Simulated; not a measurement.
Harmonic frequencies (cm⁻¹) at PBE0-D4/def2-TZVP from the program: 151, 209, 214, 231, 243, 269, 323, 375, 393, 429, 603, 621, 633, 714, 763, 784, 1151, 1525, 1530, 3576, 3580, 3692, 3692, 3909.

Each molecule was computed in one conformer, which needn't be the lowest.

**Question.** Which molecule is it?
A. `[NH2][V]([NH2])(=[O])[OH]`
B. `[NH]=[V]([NH2])([OH])[OH]`
C. `C[N]=[V]([OH])([Cl])[Cl]`
D. `[CH3][V](=[O])([OH])[OH]`

**Answer.** A.

Wall-clock times of runs on species here: PBE0-D4/def2-TZVP vibrational analysis (4 runs), 66 s to 4.6 min each. They ran on 2 to 4 threads of AMD EPYC 9R45 or Arm Neoverse V2 (where recorded), plus one NVIDIA H100 GPU for one of the runs. Some shared hosts and GPUs; development build.
